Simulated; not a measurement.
Ideal-gas functions of `C[O][AlH][SH]` at 600 K and 1 bar, from a frequency run at PBE0-D4/def2-TZVP.

Molar mass 92.1 g/mol, point group Cs (symmetry number 1), electronic degeneracy 1, moments of inertia 55.888, 213.473, 266.198 u Å². Harmonic wavenumbers (cm⁻¹, unscaled): 47, 102, 132, 241, 249, 476, 477, 581, 663, 761, 1180, 1190, 1240, 1486, 1490, 1501, 1991, 2704, 3000, 3065, 3086.

Use S(trans) = R[1.5 ln M + 2.5 ln T − 1.1517]; rotational temperatures θ = 24.2544 K / I; S(rot) = R[ln(√π/σ · √(T³/θAθBθC)) + 1.5]; for each mode x = 1.438777 ν̃/T, S = R[x/(eˣ − 1) − ln(1 − e⁻ˣ)] and H = RT x/(eˣ − 1); 1 cm⁻¹ = 0.0119627 kJ/mol; R = 8.31446 J/(mol·K).

Q: By hand: the entropy, in J/(mol·K).

A: Translation 179.8. Rotation: θ = 0.434, 0.1136, 0.0911 K, giving 119.5. Vibration, mode by mode: 26.47, 20.04, 17.91, 12.99, 12.72, 7.65, 7.64, 6.20, 5.28, 4.38, 1.98, 1.94, 1.77, 1.10, 1.09, 1.07, 0.41, 0.10, 0.05, 0.04, 0.04, in all 130.9. Electronic 0.0. Sum 430.2 J/(mol·K).

Q: By hand: H − E and G − E in kJ/mol, counted from the electronic energy.

A: Zero-point energy ½ × 25662 × 0.0119627 = 153.5; thermal vibration 36.5; translation, rotation and pV give 4 RT = 20.0. H − E = 210.0 kJ/mol, and G − E = 210.0 − 600 × 430.2/1000 = -48.1 kJ/mol.

Vibration gives 30 % of the entropy, 64.4 J/(mol·K) of it from the modes under 150 cm⁻¹: soft modes count most, and the harmonic formula is weakest for them. The sum counts one conformer and one mirror image; others add a mixing term.

Wall-clock times of runs on this molecule (9 atoms): PBE0-D4/def2-TZVP relaxation, 12 s; PBE0-D4/def2-TZVP vibrational analysis, 54 s. They ran on 2 threads (processor not recorded). The program was a development build.
